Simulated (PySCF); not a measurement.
Trends in electronic spectra. Theory: PySCF, TDDFT CAM-B3LYP/def2-SVPD, vertical, gas phase, core orbitals frozen in the response. Geometries: GFN2-xTB; one conformer of each isolated species. Triplets are in the Tamm–Dancoff approximation. 'Strongest' means the level of largest summed f among the lowest 8 singlets; it needn't be the same kind of state in each.

Question: Rank by computed LUMO energy, highest first.
A. `Cc1ccpc(F)p1`
B. `[O-][N+]1=CC=C(C(F)F)C=C1`
C. `F[SiH3]`
D. `C(c1cc(ccc1)F)N`
E. `CC(=O)PC(C)C`
F. `C=NC(=C)O[SiH2]O`
G. `O=C(/C(C(F)(F)F)=C/Cl)Cl`
H. `C[C@@]1(F)CC[C@H](F)O1`

Answer: H (1.13 eV), C (0.73 eV), D (0.45 eV), E (0.23 eV), F (-0.32 eV), B (-0.88 eV), A (-1.14 eV), G (-1.97 eV).

| SMILES | LUMO (eV) | S1 (eV) | first f ≥ 0.01 (nm) | T1 (eV) | f (strongest) | S1 mainly |
| --- | --- | --- | --- | --- | --- | --- |
| C[C@@]1(F)CC[C@H](F)O1 | 1.13 | 9.01 | 138 | 8.83 | 0.05 | H→L (83%) |
| F[SiH3] | 0.73 | 8.13 | 153 | 7.53 | 0.39 | H-1/H→L (≥96%) |
| NCc1cccc(F)c1 | 0.45 | 5.40 | 230 | 4.12 | 0.52 | H→L (34%) |
| CC(=O)PC(C)C | 0.23 | 3.97 | 213 | 3.37 | 0.14 | H→L (77%) |
| C=NC(=C)O[SiH2]O | -0.32 | 4.32 | 287 | 3.09 | 0.20 | H→L (73%) |
| [O-][n+]1ccc(C(F)F)cc1 | -0.88 | 4.35 | 275 | 2.56 | 0.38 | H-1→L (96%) |
| Cc1ccpc(F)p1 | -1.14 | 4.12 | 270 | 2.79 | 0.38 | H-1→L (43%) |
| O=C(Cl)/C(=C/Cl)C(F)(F)F | -1.97 | 4.46 | 225 | 3.42 | 0.40 | H-1→L (88%) |

H and L stand for HOMO and LUMO. A slash joins orbitals within 0.01 eV of each other, whose weights are summed (≥ marks a lower bound).

- `C[C@@]1(F)CC[C@H](F)O1`: Löwdin shares by element: HOMO oxygen 39%, fluorine 26%, carbon 6% or more (atoms not listed hold the other 29%); LUMO carbon 37% or more, hydrogen 11% or more (atoms not listed hold the other 52%).
- `F[SiH3]`: Löwdin shares by element: HOMO (one of a set within 0.03 eV) hydrogen 39% or more, silicon 34%, fluorine 19%; LUMO silicon 51%, hydrogen 38%.
- `NCc1cccc(F)c1`: Löwdin shares by element: HOMO nitrogen 37%, carbon 35% or more (atoms not listed hold the other 28%); LUMO carbon 69% or more (atoms not listed hold the other 31%).
- `CC(=O)PC(C)C`: Löwdin shares by element: HOMO phosphorus 35%, oxygen 32%, carbon 19% or more; LUMO carbon 43% or more, oxygen 29%, phosphorus 13% (atoms not listed hold the other 15%).
- `C=NC(=C)O[SiH2]O`: Löwdin shares by element: HOMO carbon 58% or more, oxygen 14% or more, nitrogen 10% (atoms not listed hold the other 18%); LUMO carbon 50%, nitrogen 27% (atoms not listed hold the other 23%).
- `[O-][n+]1ccc(C(F)F)cc1`: Löwdin shares by element: HOMO oxygen 44%, carbon 23% or more, nitrogen 12% (atoms not listed hold the other 21%); LUMO carbon 27% or more, nitrogen 21%, oxygen 16% (atoms not listed hold the other 35%).
- `Cc1ccpc(F)p1`: Löwdin shares by element: HOMO phosphorus 36%, carbon 36% or more (atoms not listed hold the other 29%); LUMO phosphorus 40%, carbon 37% or more (atoms not listed hold the other 23%).
- `O=C(Cl)/C(=C/Cl)C(F)(F)F`: Löwdin shares by element: HOMO carbon 48% or more, chlorine 31% or more, oxygen 9%; LUMO carbon 62% or more, oxygen 14% (atoms not listed hold the other 24%).

Time and hardware: 8 timed runs behind this (TDDFT CAM-B3LYP/def2-SVPD; inputs of 5 to 18 atoms) took 1.9 s to 2.3 min of wall time each (median 64 s), on one thread of various Arm Neoverse processors (where recorded). Some hosts were shared with other jobs, which can slow a run.
